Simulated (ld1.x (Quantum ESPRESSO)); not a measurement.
## Building the RRKJ potential for Ba (LDA (PZ), scalar-relativistic).

Ba, norm-conserving RRKJ (Kleinman–Bylander form), made with ld1.x (Quantum ESPRESSO) 7.5 (LDA (PZ), scalar-relativistic). Core [Kr] 4d10, reference 5s2 5p6 5d0 6s1 6p0 (charge +1). Waves: 5p (bound): rc 3.20 bohr; 5d (bound, empty): rc 4.10 bohr; 5s (bound): rc 2.50 bohr. Local part: the s channel. Core correction: Bessel-smoothed model core inside 2.50 bohr.

Occupied shells without a wave of their own: 6s. They enter only through the test configuration that unscreens the potential, and ld1.x also counts them in the model core charge.

All-electron outer shells of the reference configuration (LDA (PZ), scalar-relativistic, ld1.x):

```csv
shell,level (eV),outermost node (bohr),outermost maximum (bohr)
4d,-95.45,0.32,0.70
5s,-39.54,0.80,1.47
5p,-24.49,0.86,1.67
6s,-7.82,1.95,3.81
5d,-7.26,1.00,2.43
6p,-5.12,2.31,4.77
```

**Question.** Estimate the cutoffs (Ry, on a coarse ladder) from which the occupation-weighted sum of valence levels, in a spherical-Bessel basis at the reference potential, stays within 10 and 1 mRy of its value at 400 Ry.

**Answer.** 15 Ry and 30 Ry.

**Question.** Does the potential have ghost states?

**Answer.** No extra level below or beside the all-electron valence levels (p, d, s, f tested).

**Question.** Which valence shell sets the plane-wave cutoff?

**Answer.** 5s: its level needs 25 Ry to come within 1 mRy, against 18 Ry for 6s.

No test is counted, since the test run did not reproduce the reference configuration.

ld1.x takes every shell without a wave as core, so the model core holds the 6s electrons as well and exchange and correlation see them twice. This cancels in the reference configuration, but the file is broken for other ones, and its errors say nothing about a proper core correction.

The calculation behind this took 4.7 s (wall time) on one thread (processor not recorded).
